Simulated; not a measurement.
Db XXXVII, configuration [Xe] 4f13 6s2 (not the ground configuration). All-electron calculation, scalar-relativistic Kohn-Sham, BLYP, spin-polarised, spherical densities, finite nucleus; open shells are filled with parallel spins first (spin-orbit coupling, left out, can overturn this in heavy ions); Fermi nuclear charge, rms radius 5.96 fm (estimated from 0.836 A^(1/3) + 0.57 fm). Program: a radial shooting solver on a logarithmic mesh with Libxc functionals.

Radial electron density D(r) = 4 pi r^2 rho(r):

```
   r/bohr * D(r) (the largest magnitude, 214, reaches the edge; | marks zero)
  0.00108 |            *
 0.001417 |                *
  0.00186 |                     *
 0.002422 |                          *
 0.003179 |                                *
 0.004173 |                                     *
 0.005477 |                                        *
  0.00719 |                                        *
 0.009437 |                                     *
  0.01239 |                                   *
  0.01626 |                                   *
  0.02134 |                                          *
  0.02801 |                                                   *
  0.03648 |                                                      *
  0.04788 |                                               *
  0.06284 |                                          *
  0.08249 |                                                 *
   0.1083 |                                                    *
   0.1421 |                                       *
   0.1865 |                                  *
   0.2448 |                                      *
   0.3214 |                          *
   0.4218 |             *
   0.5537 |      *
    0.721 |  *
   0.9464 |*
    1.242 *
     1.63 *
```

D(r) has 4 maxima, at r = 0.00633, 0.0345, 0.0992, 0.237 bohr, and minima at 0.0137, 0.0614, 0.174 bohr, inside which lie 1.79, 10.62, 30.29 electrons.

Cost: the run behind this needed 0.27 s on one thread (processor not recorded).
